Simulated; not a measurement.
These are the eigenvalues of the occupied orbitals of an atom or ion with whole-number occupations (hartree). Calculated with a radial shooting solver on a logarithmic mesh with Libxc functionals: scalar-relativistic Kohn-Sham, BLYP, spin-polarised, spherical densities, finite nucleus; Fermi nuclear charge, rms radius of each element as measured or else 0.836 A^(1/3) + 0.57 fm.

| orbital | eigenvalue |
|---|---|
| 1s down | -4260.642 |
| 1s up | -4260.642 |
| 2s up | -797.0052 |
| 2s down | -797.0051 |
| 2p up | -662.7496 |
| 2p down | -662.7495 |
| 3s up | -201.4646 |
| 3s down | -201.4532 |
| 3p up | -164.1708 |
| 3p down | -164.1589 |
| 3d up | -131.6799 |
| 3d down | -131.6707 |
| 4s up | -51.55157 |
| 4s down | -51.54384 |
| 4p up | -39.36095 |
| 4p down | -39.35451 |
| 4d up | -27.05104 |
| 4d down | -27.04407 |
| 4f up | -14.00233 |
| 4f down | -13.99121 |
| 5s up | -11.70400 |
| 5s down | -11.66519 |
| 5p up | -7.94312 |
| 5p down | -7.89077 |
| 5d up | -3.98044 |
| 5d down | -3.91322 |
| 6s up | -2.15467 |
| 6s down | -2.07956 |
| 6p up | -1.26811 |
| 6p down | -1.20781 |
| 5f up | -0.51105 |

Which element is it, and in what charge state? The configuration may be excited. Open shells, if any, are filled with parallel spins first.

Answer. Z = 92, uranium, charge +2: U2+ in [Rn] 5f4. The list shows which subshells hold electrons but not how many an open one holds; the 1s level, -4260.6 hartree, gives Z - s = 92.3 by -(Z - s)^2/2, which with screening and relativity narrows Z to a few neighbours, and the depths of the outer levels then fix element, charge and occupations together.

The calculation behind this took 0.36 s (wall time) on one thread (processor not recorded).
